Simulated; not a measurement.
The gradient vanishes at this geometry of SiF2(OH)2 (point group C1).

```xyz
7

Si    -0.1692     0.0386    -0.2975
O     -0.3197     0.0643     1.3180
H     -1.1668    -0.1744     1.7064
O      1.3912     0.1344    -0.7029
H      2.0300    -0.3350    -0.1587
F     -0.9025     1.2506    -0.9929
F     -0.8630    -1.2663    -0.8726
```
Charge 0, spin multiplicity 1.

Q: Is this stationary point a minimum or a saddle point for frozen-core MP2/def2-TZVP, restricted? Give the evidence from the Hessian.

A: Minimum. Vibrational wavenumbers (cm⁻¹): 152, 196, 274, 318, 372, 377, 387, 779, 806, 822, 969, 1016 (the lowest ones).
